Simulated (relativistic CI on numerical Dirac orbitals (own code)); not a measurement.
Method of calculation: Dirac-Coulomb-Breit CI, orbitals from a KLI potential per configuration, model QED (radiative potential, 1s self-energy scaled to tabulated hydrogen-like ionisation energies), unscaled Slater integrals (own radial code, finite nucleus).

The strongest absorption lines from the ground level of an ion, among the configurations computed and to levels below about 395 eV (vacuum wavelength in Å, gf): 53.000 (0.22), 88.764 (0.092), 90.376 (0.0099), 97.995 (3.1), 127.02 (1.4), 129.55 (1.3), 146.82 (0.013), 238.94 (0.24).

**Question.** Which ion is it?
A. At²²⁺
B. Ac²⁶⁺
C. Tl¹⁸⁺
D. At²⁴⁺

**Answer.** A. At²²⁺ has 63 electrons and the ground level 4f14 5s2 5p 2P°_1/2; the strongest line goes to 4f14 5s2 5d 2D_3/2. The pattern of lines fixes the number of electrons, and along that sequence the line energies rise steadily with the charge (about as its square where n changes within one kind of shell, about linearly where n is kept but much faster in heavy ions where fine structure, which grows about as Z⁴, sets the gap, and irregularly where shells cross), which fixes Z. Configurations outside the model, such as inner-shell arrays, can give stronger lines. At this charge energies of transitions that change n are usually good to better than 1 %, and those within a shell (Δn = 0) to a few per cent.

LS names give the leading component of a level, which can be under half, so a name can repeat, a term be missing and a line seem to break the LS rules.

The calculation behind this needed 4.7 s on one thread of Intel Xeon Platinum 8259CL (Skylake/Cascade Lake). The host was shared, so the time is rough.
